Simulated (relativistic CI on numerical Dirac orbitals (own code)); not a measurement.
# One change at a time: Cf⁶⁸⁺

Base calculation: Dirac-Coulomb-Breit CI, separate exchange-only KLI orbitals for each configuration, QED by a radiative potential, unscaled Slater integrals.

Configurations in the expansion (outside the closed core [Ar]): 3d10.4s2, 3d10.4s.4p, 3d10.4p2, 3d10.4s.4d, 3d10.4s.4f, 3d10.4d2, 3d10.4p.4d, 3d10.4f2, 3d10.4p.4f, 3d10.4d.4f, 3d10.4s.5s, 3d10.4s.5p, 3d10.4s.5d, 3d10.4s.5f, 3d10.4s.5g, 3d10.4s.6s, 3d10.4s.6p, 3d10.4s.6d, 3d9.4s2.4p, 3d10.4s.6f, 3d10.4s.7s, 3d9.4s2.4d, 3d9.4s2.4f, 3d9.4s2.5s, 3d9.4s2.5p, 3d9.4s2.5d. Double excitations out of closed p, d and f shells are left out; levels of such configurations are missing from the list, as are those of other unlisted configurations, and high levels can miss mixing partners. These lack a partner that the ground configuration has and come out too high: 3d9.4s2.4p, 3d9.4s2.4d, 3d9.4s2.4f, 3d9.4s2.5s, 3d9.4s2.5p.

The lowest level and the first level of each name with at least 55 % of one term (blank where a level has no safe partner in the second run):

```csv
Level,Base (eV),Shift (eV)
3d10.4s2 1S_0,0.00,0.00
3d10.4s.4p 3P°_0,147.48,+0.73
3d10.4s.4p 3P°_1,159.72,-0.39
3d10.4p2 3P_0,335.07,-0.79
3d10.4s.4p 3P°_2,600.29,+0.63
3d10.4s.4p 1P°_1,625.42,-1.79
3d10.4p2 3P_1,777.10,+0.20
3d10.4p2 1D_2,778.92,+0.36
3d10.4s.4d 3D_1,846.85,+0.12
3d10.4s.4d 3D_2,854.84,-0.71
3d10.4s.4d 3D_3,936.44,+0.14
3d10.4s.4d 1D_2,949.23,-1.28
3d10.4p.4d 3F°_2,1001.78,+1.17
3d10.4s.4f 3F°_2,1188.93,-0.22
```

At this charge energies of transitions that change n are usually good to better than 1 %, and those within a shell (Δn = 0) to a few per cent.

**Question.** One thing was changed in a second run, which moved the levels as shown. Which?
A. QED terms removed
B. Breit term removed
C. configuration mixing switched off
D. valence Slater integrals scaled by 0.9

**Answer.** D. Valence Slater integrals scaled by 0.9. Scaling acts on the splittings between terms and on the mixing, and leaves the fine structure of pure LS terms nearly alone; in jj coupling it moves the levels of one term differently.

LS names give the leading component of a level, which can be under half, so a name can repeat, a term be missing and a line seem to break the LS rules.

Two timed runs behind this took 2.1 s of wall time each, on one thread of Arm Neoverse V1. The hosts were shared, so the times are rough.
